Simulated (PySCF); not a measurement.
Work out the structure from these simulated measurements.

Formula: C4H6NPSi.

- 13C NMR: chemical shifts (computed TMS as zero) by class: 170.0 (1 C), 164.2 (1 C), 156.0 (1 C), 154.6 (1 C) ppm [GIAO PBE0/pcSseg-1]
- UV, strongest line: among the 8 lowest singlet transitions: S7 at 6.23 eV (199 nm, f = 0.275) [TDDFT CAM-B3LYP/def2-SVPD]
- Dipole: 0.99 D [CAM-B3LYP/def2-SVPD]
- Triplet: lowest triplet excitation (Tamm–Dancoff): 3.25 eV [TDA CAM-B3LYP/def2-SVPD]
- UV, first state: lowest singlet excitation: 3.89 eV (319 nm, f = 0.009) [TDDFT CAM-B3LYP/def2-SVPD]
- Rotational structure: rotational constants A, B, C: 4.079, 1.236, 0.959 GHz [GFN2-xTB]

Gas-phase values; electronic properties from PySCF, density fitting. Levels stand in brackets. Isolated species at its GFN2-xTB geometry, gas phase. NMR values are class means; diastereotopic atoms form classes of their own.

**Question.** What is the compound? Reason from the data.

**Answer.** Numbering: `[SiH3:1][c:2]1[cH:3][p:4][cH:5][cH:6][n:7]1`. 4 carbons fall into 4 classes; from least to most shielded: substituted aromatic carbon [C2] (170.0 ppm), aromatic CH carbon [C3] (164.2 ppm), aromatic CH carbon [C5] (156.0 ppm), aromatic CH next to a ring nitrogen [C6] (154.6 ppm). S1 is mainly HOMO→LUMO (weight 0.98); the largest Löwdin shares of the orbital it empties are 0.38 on the pyridine-type nitrogen, 0.15 on the phosphorus bonded to 2 C, 0.13 on the substituted aromatic carbon and 0.09 on the aromatic CH next to a ring nitrogen, of the orbital it fills 0.37 on the phosphorus bonded to 2 C, 0.16 on the pyridine-type nitrogen, 0.16 on an aromatic CH carbon and 0.13 on an aromatic CH carbon. The optimised geometry has point group Cs and is an asymmetric top. Structure: `[SiH3]c1cpccn1`. Computed isomers that give other values at the same levels: `[SiH3]c1cnccp1` (13C chemical shifts (computed TMS as zero) by class: 162.7 (1 C), 161.5 (1 C), 157.9 (1 C), 156.1 (1 C) ppm); `[SiH3]c1cncpc1` (13C chemical shifts (computed TMS as zero) by class: 192.5 (1 C), 183.5 (1 C), 156.7 (1 C), 131.9 (1 C) ppm). The assignments are read from this structure; whether some other isomer fits the data as well wasn't checked.

Wall time of the runs with 13 atoms in the input: TDDFT CAM-B3LYP/def2-SVPD, 20 s; PBE0/pcSseg-1 NMR shielding (3 runs), 25 to 64 s each. They ran on one thread of Arm Neoverse V1 (where recorded). This isn't a like-for-like benchmark. Some hosts were shared with other jobs, which can slow a run.
